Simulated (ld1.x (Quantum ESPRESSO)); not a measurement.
## samarium: TM pseudisation with PBE, scalar-relativistic reference atom.

Input for ld1.x (Quantum ESPRESSO) 7.5:

```
&input
   title='Sm', zed=62., rel=1, dft='PBE', iswitch=3,
   config='[Xe] 4f5 5d0 6s0 6p0',
   nld=4, rlderiv=2.45, eminld=-7.0, emaxld=5.0, deld=0.02
 /
 &inputp
   pseudotype=2, tm=.true., lloc=0,
   nlcc=.true., rcore=0.55,
   file_pseudopw='Sm.UPF', file_wfcaegen='ae.wfc', file_wfcncgen='nc.wfc', file_beta='beta', file_chi='chi'
 /
4
5P  2  1   6.00   0.00  1.95  1.95  0.0
5D  3  2   0.00   0.00  2.25  2.25  0.0
4F  4  3   5.00   0.00  1.10  1.10  0.0
5S  1  0   2.00   0.00  1.50  1.50  0.0
 &test
   configts(1)='4f5 5s2 5p6 5d0 6s0 6p0'
 /
```

Command:

```bash
ld1.x < Sm.in > Sm.out
```

Resulting log (shortened: banner, matrices, multipoles, cross overlaps and the repeated all-electron block are left out):

```
Program LD1 v.7.5
     --------------------------- All-electron run ----------------------------

     Sm
     scalar relativistic calculation

     atomic number is 62.00
     dft =PBE   lsd =0 sic =0 latt =0  beta=0.20 tr2=1.0E-14
     Exchange-correlation= PBE
                           (   1   4   3   4   0   0   0)
     mesh =1259 r(mesh) =  99.27220 a.u. xmin = -7.00 dx = 0.01250
     1 Ry =  13.60569312 eV, c = 137.03599908

     n l     nl                  e(Ry)          e(Ha)          e(eV)
     1 0     1S 1( 2.00)     -3433.2032     -1716.6016    -46711.1087
     2 0     2S 1( 2.00)      -562.9510      -281.4755     -7659.3389
     2 1     2P 1( 6.00)      -502.3841      -251.1920     -6835.2834
     3 0     3S 1( 2.00)      -125.1927       -62.5964     -1703.3337
     3 1     3P 1( 6.00)      -106.2628       -53.1314     -1445.7784
     4 0     4S 1( 2.00)       -26.7323       -13.3661      -363.7109
     4 1     4P 1( 6.00)       -20.5020       -10.2510      -278.9442
     3 2     3D 1(10.00)       -80.6459       -40.3230     -1097.2440
     5 0     5S 1( 2.00)        -5.2244        -2.6122       -71.0811
     5 1     5P 1( 6.00)        -3.6748        -1.8374       -49.9976
     4 2     4D 1(10.00)       -11.7604        -5.8802      -160.0081
     4 3     4F 1( 5.00)        -2.3829        -1.1914       -32.4209
     5 2     5D 1( 0.00)        -1.7969        -0.8985       -24.4486
     6 0     6S 1( 0.00)        -1.6128        -0.8064       -21.9433
     6 1     6P 1( 0.00)        -1.2367        -0.6183       -16.8257

     final scf error:  4.7E-15 reached in  28 iterations

     Etot =  -20851.428368 Ry,  -10425.714184 Ha, -283698.135556 eV

     Ekin =   22291.086773 Ry,   11145.543387 Ha,  303285.686018 eV
     Encl =  -50629.576316 Ry,  -25314.788158 Ha, -688850.478304 eV
     Eh   =    7955.630555 Ry,    3977.815278 Ha,  108241.867931 eV
     Exc  =    -468.569381 Ry,    -234.284690 Ha,   -6375.211202 eV

     normalization and overlap integrals

     s(1S/1S) =  1.000000  <r> =   0.0227  <r2> =    0.0007  r(max) =   0.0144
     s(2S/2S) =  1.000000  <r> =   0.0970  <r2> =    0.0111  r(max) =   0.0819
     s(2P/2P) =  1.000000  <r> =   0.0855  <r2> =    0.0089  r(max) =   0.0662
     s(3S/3S) =  1.000000  <r> =   0.2549  <r2> =    0.0742  r(max) =   0.2341
     s(3P/3P) =  1.000000  <r> =   0.2533  <r2> =    0.0744  r(max) =   0.2283
     s(4S/4S) =  1.000000  <r> =   0.5784  <r2> =    0.3774  r(max) =   0.5408
     s(4P/4P) =  1.000000  <r> =   0.6120  <r2> =    0.4258  r(max) =   0.5615
     s(3D/3D) =  1.000000  <r> =   0.2310  <r2> =    0.0628  r(max) =   0.1869
     s(5S/5S) =  1.000000  <r> =   1.3766  <r2> =    2.1254  r(max) =   1.2497
     s(5P/5P) =  1.000000  <r> =   1.5830  <r2> =    2.8268  r(max) =   1.3985
     s(4D/4D) =  1.000000  <r> =   0.6676  <r2> =    0.5168  r(max) =   0.5830
     s(4F/4F) =  1.000000  <r> =   0.9057  <r2> =    1.0564  r(max) =   0.6052
     s(5D/5D) =  1.000000  <r> =   2.2091  <r2> =    5.5883  r(max) =   1.8411
     s(6S/6S) =  1.000000  <r> =   3.1834  <r2> =   11.2611  r(max) =   2.9605
     s(6P/6P) =  1.000000  <r> =   3.7258  <r2> =   15.4653  r(max) =   3.4829

     ------------------------ End of All-electron run ------------------------

     --------------------- Generating NC pseudopotential ---------------------

      Generating local pot.: lloc=0, matching radius rcloc =   1.5000

      Computing core charge for nlcc:

       r > 0.55 : true rho core
       r < 0.55 : rho core = a sin(br)/r    a=  78.56  b=   3.74

      Integrated core pseudo-charge :  22.06

      Wfc   5P  rcut= 1.960  Using Troullier-Martins method

      Wfc   5D  rcut= 2.277  Using Troullier-Martins method

      Wfc   4F  rcut= 1.103  Using Troullier-Martins method

     ------------------- End of pseudopotential generation -------------------

     Computing logarithmic derivative in   2.43911
     Computing logarithmic derivative in   2.43911
     Computing the partial wave expansion
       no projector for channel:   0
     R is outside the sphere for l=    1 j= 0.00
     R is outside the sphere for l=    2 j= 0.00
     R is outside the sphere for l=    3 j= 0.00

     ---------------------- Testing the pseudopotential ----------------------

     Sm
     scalar relativistic calculation

     atomic number is 62.00   valence charge is 16.00
     dft =PBE   lsd =0 sic =0 latt =0  beta=0.20 tr2=1.0E-14
     mesh =1259 r(mesh) =  99.27220 xmin = -7.00 dx = 0.01250

     n l     nl             e AE (Ry)        e PS (Ry)    De AE-PS (Ry)
     4 3     4F   1( 5.00)       -2.38289       -2.38284       -0.00005
     1 0     5S   1( 2.00)       -5.22437       -5.22440        0.00003
     2 1     5P   1( 6.00)       -3.67476       -3.67477        0.00001
     3 2     5D   1( 0.00)       -1.79694       -1.79694        0.00000
     2 0     6S   1( 0.00)       -1.61280       -1.62402        0.01122  !
     3 1     6P   1( 0.00)       -1.23667       -1.24155        0.00489

     eps = 5.4E-15  iter =  6

     Etot =  -20851.428368 Ry,  -10425.714184 Ha, -283698.135556 eV
     Etotps =  -228.023102 Ry,    -114.011551 Ha,   -3102.412347 eV

     Ekin =     164.822421 Ry,      82.411211 Ha,    2242.523282 eV
     Encl =    -271.264933 Ry,    -135.632467 Ha,   -3690.747434 eV
     Ehrt =     117.088758 Ry,      58.544379 Ha,    1593.073703 eV
     Ecxc =     -94.841132 Ry,     -47.420566 Ha,   -1290.379331 eV
     (Ecc =     -69.432682 Ry,     -34.716341 Ha,    -944.679764 eV)
     Epseu=    -143.828216 Ry,     -71.914108 Ha,   -1956.882567 eV

     ---------------------- End of pseudopotential test ----------------------
```

Generation and configuration tests took about 2 s on one core of a shared server CPU.

Transferability test of the new file with ld1.x, input:

```
&input
   title='Sm', zed=62., rel=1, dft='PBE', iswitch=2,
   config='[Xe] 4f5 5d0 6s0 6p0'
 /
 &test
   file_pseudo='Sm.UPF', nconf=8,
   configts(1)='4f5 5s2 5p6 5d0 6s0 6p0',
   configts(2)='4f6 5s2 5p6 5d0 6s2 6p0',
   configts(3)='4f6 5s2 5p6 5d0 6s1 6p0',
   configts(4)='4f6 5s2 5p6 5d0 6s0 6p0',
   configts(5)='4f6 5s2 5p6 5d1 6s1 6p0',
   configts(6)='4f6 5s2 5p6 5d0 6s0 6p1',
   configts(7)='4f6 5s2 5p6 5d0 6s1 6p1',
   configts(8)='4f6 5s2 5p5 5d0 6s2 6p0'
 /
```

```bash
ld1.x < Sm.test.in > Sm.test.out
```

Pseudopotential blocks of its output, shortened (energy terms left out; the distinct warnings before each block abridged to one line each):

```
     BEWARE! Errors in PS-KS equations
     ---------------------- Testing the pseudopotential ----------------------

     n l     nl             e AE (Ry)        e PS (Ry)    De AE-PS (Ry)
     4 3     4F   1( 5.00)       -2.38289       -2.38284       -0.00005
     1 0     5S   1( 2.00)       -5.22437       -5.22440        0.00003
     2 1     5P   1( 6.00)       -3.67476       -3.67477        0.00001
     3 2     5D   1( 0.00)       -1.79694       -1.79694        0.00000
     2 0     6S   1( 0.00)       -1.61280       -1.62402        0.01122  !
     3 1     6P   1( 0.00)       -1.23667       -1.24155        0.00489

     eps = 6.1E-15  iter =  5

     Etot =  -20851.428368 Ry,  -10425.714184 Ha, -283698.135557 eV
     Etotps =  -228.023101 Ry,    -114.011550 Ha,   -3102.412335 eV

     ---------------------- End of pseudopotential test ----------------------

          BEWARE! Errors in PS-KS equations
     ---------------------- Testing the pseudopotential ----------------------

     n l     nl             e AE (Ry)        e PS (Ry)    De AE-PS (Ry)
     4 3     4F   1( 6.00)       -0.18154       -0.15795       -0.02359  !
     1 0     5S   1( 2.00)       -3.18018       -3.18622        0.00604  !
     2 1     5P   1( 6.00)       -1.70739       -1.71181        0.00442
     3 2     5D   1( 0.00)       -0.12361       -0.12655        0.00294
     2 0     6S   1( 2.00)       -0.26329       -0.26477        0.00149
     3 1     6P   1( 0.00)       -0.08879       -0.08821       -0.00058

     eps = 1.3E-15  iter = 14

     Etot =  -20854.432852 Ry,  -10427.216426 Ha, -283739.013644 eV
     Etotps =  -231.018146 Ry,    -115.509073 Ha,   -3143.162001 eV
     dEtot_ae =      -3.004484 Ry
     dEtot_ps =      -2.995045 Ry,   Delta E=      -0.009439 Ry

     ---------------------- End of pseudopotential test ----------------------

          BEWARE! Errors in PS-KS equations
     ---------------------- Testing the pseudopotential ----------------------

     n l     nl             e AE (Ry)        e PS (Ry)    De AE-PS (Ry)
     4 3     4F   1( 6.00)       -0.62951       -0.60548       -0.02403  !
     1 0     5S   1( 2.00)       -3.63292       -3.64009        0.00717  !
     2 1     5P   1( 6.00)       -2.15899       -2.16461        0.00561  !
     3 2     5D   1( 0.00)       -0.52929       -0.53441        0.00513  !
     2 0     6S   1( 1.00)       -0.61881       -0.62213        0.00332
     3 1     6P   1( 0.00)       -0.39011       -0.39053        0.00042

     eps = 7.0E-15  iter = 15

     Etot =  -20853.995804 Ry,  -10426.997902 Ha, -283733.067302 eV
     Etotps =  -230.578611 Ry,    -115.289305 Ha,   -3137.181818 eV
     dEtot_ae =      -2.567436 Ry
     dEtot_ps =      -2.555510 Ry,   Delta E=      -0.011926 Ry

     ---------------------- End of pseudopotential test ----------------------

          BEWARE! Errors in PS-KS equations
     ---------------------- Testing the pseudopotential ----------------------

     n l     nl             e AE (Ry)        e PS (Ry)    De AE-PS (Ry)
     4 3     4F   1( 6.00)       -1.15469       -1.13152       -0.02317  !
     1 0     5S   1( 2.00)       -4.16337       -4.17295        0.00958  !
     2 1     5P   1( 6.00)       -2.68503       -2.69295        0.00792  !
     3 2     5D   1( 0.00)       -1.00111       -1.00927        0.00816  !
     2 0     6S   1( 0.00)       -1.01278       -1.01952        0.00674  !
     3 1     6P   1( 0.00)       -0.72086       -0.72422        0.00335

     eps = 9.7E-15  iter = 10

     Etot =  -20853.180749 Ry,  -10426.590375 Ha, -283721.977913 eV
     Etotps =  -229.758584 Ry,    -114.879292 Ha,   -3126.024791 eV
     dEtot_ae =      -1.752381 Ry
     dEtot_ps =      -1.735484 Ry,   Delta E=      -0.016897 Ry

     ---------------------- End of pseudopotential test ----------------------

          BEWARE! Errors in PS-KS equations
     ---------------------- Testing the pseudopotential ----------------------

     n l     nl             e AE (Ry)        e PS (Ry)    De AE-PS (Ry)
     4 3     4F   1( 6.00)       -0.10782       -0.08811       -0.01971  !
     1 0     5S   1( 2.00)       -3.09944       -3.10456        0.00513  !
     2 1     5P   1( 6.00)       -1.63221       -1.63553        0.00332
     3 2     5D   1( 1.00)       -0.08323       -0.08473        0.00150
     2 0     6S   1( 1.00)       -0.23703       -0.23795        0.00093
     3 1     6P   1( 0.00)       -0.07784       -0.07705       -0.00080

     eps = 4.2E-15  iter = 17

     Etot =  -20854.285310 Ry,  -10427.142655 Ha, -283737.006224 eV
     Etotps =  -230.871516 Ry,    -115.435758 Ha,   -3141.166991 eV
     dEtot_ae =      -2.856941 Ry
     dEtot_ps =      -2.848415 Ry,   Delta E=      -0.008527 Ry

     ---------------------- End of pseudopotential test ----------------------

          ---------------------- Testing the pseudopotential ----------------------

     n l     nl             e AE (Ry)        e PS (Ry)    De AE-PS (Ry)
     4 3     4F   1( 6.00)       -0.71809       -0.69492       -0.02317  !
     1 0     5S   1( 2.00)       -3.72455       -3.73292        0.00837  !
     2 1     5P   1( 6.00)       -2.24856       -2.25528        0.00672  !
     3 2     5D   1( 0.00)       -0.59801       -0.60429        0.00628  !
     2 0     6S   1( 0.00)       -0.66973       -0.67388        0.00415
     3 1     6P   1( 1.00)       -0.43850       -0.43943        0.00093

     eps = 3.5E-15  iter = 15

     Etot =  -20853.765699 Ry,  -10426.882849 Ha, -283729.936558 eV
     Etotps =  -230.345370 Ry,    -115.172685 Ha,   -3134.008413 eV
     dEtot_ae =      -2.337331 Ry
     dEtot_ps =      -2.322269 Ry,   Delta E=      -0.015062 Ry

     ---------------------- End of pseudopotential test ----------------------

          ---------------------- Testing the pseudopotential ----------------------

     n l     nl             e AE (Ry)        e PS (Ry)    De AE-PS (Ry)
     4 3     4F   1( 6.00)       -0.27499       -0.25153       -0.02346  !
     1 0     5S   1( 2.00)       -3.27718       -3.28407        0.00689  !
     2 1     5P   1( 6.00)       -1.80331       -1.80857        0.00527  !
     3 2     5D   1( 0.00)       -0.19437       -0.19848        0.00411
     2 0     6S   1( 1.00)       -0.31544       -0.31773        0.00228
     3 1     6P   1( 1.00)       -0.13114       -0.13100       -0.00014

     eps = 5.8E-15  iter = 15

     Etot =  -20854.253460 Ry,  -10427.126730 Ha, -283736.572888 eV
     Etotps =  -230.836433 Ry,    -115.418217 Ha,   -3140.689674 eV
     dEtot_ae =      -2.825092 Ry
     dEtot_ps =      -2.813333 Ry,   Delta E=      -0.011759 Ry

     ---------------------- End of pseudopotential test ----------------------

          BEWARE! Errors in PS-KS equations
     ---------------------- Testing the pseudopotential ----------------------

     n l     nl             e AE (Ry)        e PS (Ry)    De AE-PS (Ry)
     4 3     4F   1( 6.00)       -0.97353       -0.93478       -0.03875  !
     1 0     5S   1( 2.00)       -3.96362       -3.96687        0.00325
     2 1     5P   1( 5.00)       -2.45674       -2.45921        0.00247
     3 2     5D   1( 0.00)       -0.71745       -0.72188        0.00443
     2 0     6S   1( 2.00)       -0.72774       -0.73068        0.00294
     3 1     6P   1( 0.00)       -0.46128       -0.46106       -0.00022

     eps = 9.0E-16  iter = 14

     Etot =  -20852.362867 Ry,  -10426.181433 Ha, -283710.850054 eV
     Etotps =  -228.942940 Ry,    -114.471470 Ha,   -3114.927390 eV
     dEtot_ae =      -0.934498 Ry
     dEtot_ps =      -0.919840 Ry,   Delta E=      -0.014659 Ry

     ---------------------- End of pseudopotential test ----------------------
```
